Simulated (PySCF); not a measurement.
Does the answer move with the share of exact exchange?

Compound: C₃H₁₀BN.
SMILES: `[BH3-][NH2+]C1CC1`

Torsions of this conformer, `[BH3-:1][NH2+:2][CH:3]1[CH2:4][CH2:5]1`: B1–N2–C3–C4 -86°.

PySCF, pcSseg-1 basis, density fitting, gas phase, PBE0-D3(BJ)/def2-SVP geometry. One functional is left out:

| functional | exact exchange (%) | HOMO energy (eV) | LUMO energy (eV) | dipole moment (D) |
| --- | --- | --- | --- | --- |
| B97-D | 0 | -6.26 | -0.12 | 5.608 |
| BLYP | 0 | -6.17 | -0.27 | 5.601 |
| BP86 | 0 | -6.36 | -0.16 | 5.624 |
| LDA | 0 | -6.29 | -0.46 | 5.636 |
| OPBE | 0 | -6.16 | 0.01 | 5.619 |
| PBE | 0 | -6.24 | -0.27 | 5.613 |
| B3LYP | 20 | -7.43 | 0.27 | 5.652 |
| B97-2 | 21 | -7.37 | 0.64 | 5.655 |
| mPW1PW91 | 25 | -7.65 | 0.62 | 5.668 |
| BHandHLYP | 50 | -8.95 | 1.33 | 5.703 |

Problem. Predict the row of PBE0 (25 % exact exchange) by straight lines through the other rows, and check it.

Solution. 
```tsv
property	line	computed	computed − line	mPW1PW91 (25 %), for comparison
HOMO energy (eV)	-7.62	-7.62	0.00	-7.65
LUMO energy (eV)	0.58	0.62	+0.04	0.62
dipole moment (D)	5.662	5.673	+0.011	5.668
```

Problem. Which of these properties follows the share of exact exchange most closely, and which least?

Solution. Most closely the HOMO energy, least the dipole moment; the correlations over the tabulated rows are HOMO energy -0.998, LUMO energy 0.965, dipole moment 0.954. The HOMO energy moves by -0.546 eV for every 10 %. Functionals with the same share still differ in their other parts: at 0 % BP86 and OPBE differ by 0.20 eV in it.

Timing: 11 timed runs behind this (inputs of 15 atoms) took 10 to 27 s of wall time each (median 23 s), on one thread of various Arm Neoverse and Intel Xeon processors. For example: B97-2/pcSseg-1 NMR shielding, 10 s; mPW1PW91/pcSseg-1 NMR shielding, 10 s; LDA/pcSseg-1 NMR shielding, 18 s; OPBE/pcSseg-1 NMR shielding, 23 s; PBE/pcSseg-1 NMR shielding, 25 s; PBE0/pcSseg-1 NMR shielding, 27 s. This isn't a like-for-like benchmark. The hosts were shared with other jobs, which can slow a run.
